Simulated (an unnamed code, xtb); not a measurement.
**Ligand exchange: C2H3I + SiH4 → C2H6Si + HI**

Species: C2H3I (vinyl iodide) `C=CI`, singlet; SiH4 (silane) `[SiH4]`, singlet; C2H6Si (vinylsilane) `C=C[SiH3]`, singlet; HI (hydrogen iodide), singlet. The partners trade I for SiH3: C–I and H–SiH3 bonds give way to C–SiH3 and H–I.

Shapes, held fixed at every level: PBE0-D4/def2-TZVP. Programs: unnamed code, xtb 6.7.1. The zero-point and thermal change to 298 K, harmonic and unscaled (PBE0-D4/def2-TZVP), is -0.7 kJ/mol.

```csv
level,kind,ΔH(298 K) (kJ/mol),less CCSD(T)/def2-TZVPP,core time (sum over the molecules)
GFN0-xTB,semi-empirical,+42.5,+83.5,-
SPW92/def2-TZVPP,LDA,-40.9,+0.1,7.6 s
r2SCAN-D4/def2-TZVPP,meta-GGA,-40.8,+0.2,19 s
PBE0-D4/def2-TZVPP,global hybrid,-42.0,-1.0,10 s
wB97M-V/def2-TZVPP,range-separated hybrid,-44.6,-3.6,38 s
wB97X-V/def2-TZVPP,range-separated hybrid,-42.9,-1.9,30 s
B2PLYP/def2-TZVPP,double hybrid,-39.5,+1.5,20 s
CCSD(T)/def2-SVP,coupled cluster or CI,-46.8,-5.8,8.9 s
CCSD(T)/def2-TZVPP,coupled cluster or CI,-41.0,0.0,2.2 min
```

The highest level, CCSD(T)/def2-TZVPP, gives ΔH(298 K) = -41.0 kJ/mol; the levels span -46.8 to +42.5. They disagree on the sign: 1 of 9 are positive. GFN0-xTB strays far from the other rows. The column of differences is taken from that level and isn't an error. No measured value is set beside it here. For atoms past krypton def2 sets carry core potentials with scalar relativity. Outer-core shells of I are correlated, in sets that cover them unevenly. Core time is wall time times threads, on shared x86 and Arm servers, and rough.

Timing: 49 timed runs behind this, on 1 to 4 threads of various AMD EPYC, Arm Neoverse and Intel Xeon processors (where recorded). Of these: PBE0-D4/def2-TZVP vibrational analysis in the unnamed code (4 runs, 2 to 9 atoms), 3.6 to 65 s each on 2 to 4 threads. The times give a sense of scale, and aren't a controlled comparison. Some hosts were shared, and the unnamed code was a development build.
